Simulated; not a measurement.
Ce5+, configuration [Kr] 4d10 5s2 5p5 (the NIST ground configuration).

All-electron calculation, Dirac Kohn-Sham, OLYP, spin-unpolarised, spherical densities, point nucleus; open shells fill j = l - 1/2 first. Program: a radial shooting solver on a logarithmic mesh with Libxc functionals.

Energy parts (eV):
part                      energy
total                 -241183.55
kinetic                258795.01
electron-nucleus      -584300.02
Hartree                 90075.56
exchange-correlation    -5754.10

Orbitals (lengths in bohr, moments of r in powers of bohr):
orbital  occ.  eigenvalue (eV)      <r^4>      <r^2>
1s1/2       2        -40293.24  1.776e-06  0.0008209
2s1/2       2        -6505.283  0.0002922    0.01300
2p1/2       2        -6145.524  0.0001839   0.009535
2p3/2       4        -5699.086  0.0002292    0.01080
3s1/2       2        -1450.660    0.01189    0.08856
3p1/2       2        -1298.442    0.01107    0.08345
3p3/2       4        -1210.609    0.01307    0.09097
3d3/2       4        -944.8742   0.009994    0.07443
3d5/2       6        -925.9867    0.01053    0.07656
4s1/2       2        -341.6271     0.2990     0.4541
4p1/2       2        -284.8800     0.3481     0.4835
4p3/2       4        -265.7570     0.4076     0.5234
4d3/2       4        -172.4089     0.6058     0.6143
4d5/2       6        -169.0068     0.6363     0.6296
5s1/2       2         -92.7909      7.478      2.298
5p1/2       2         -75.7751      10.70      2.724
5p3/2       3         -72.3091      12.37      2.930

The highest occupied level is 5p3/2 at -72.309 eV. Summed over all electrons, <r^2> = 30.59 bohr^2, which gives a Langevin (diamagnetic) susceptibility term of -24.2 x 10^-6 cm^3/mol. The density falls to 0.001 e/bohr^3 at r = 3.18 bohr. For comparison, the ionisation energy in NIST's Atomic Spectra Database is 78 eV (semi-empirical). In exact Kohn-Sham theory the highest level is minus the ionisation energy, but local and semilocal functionals leave it too shallow, through self-interaction and a potential that decays too fast; potentials with the right tail come closer.

Beside tabulated values, note that spin-unpolarised runs miss the spin-polarisation part of the exchange energy of open shells.

Run time: the run behind this took 0.13 s of wall time on one thread of Arm Neoverse V2. The host was shared with other jobs.
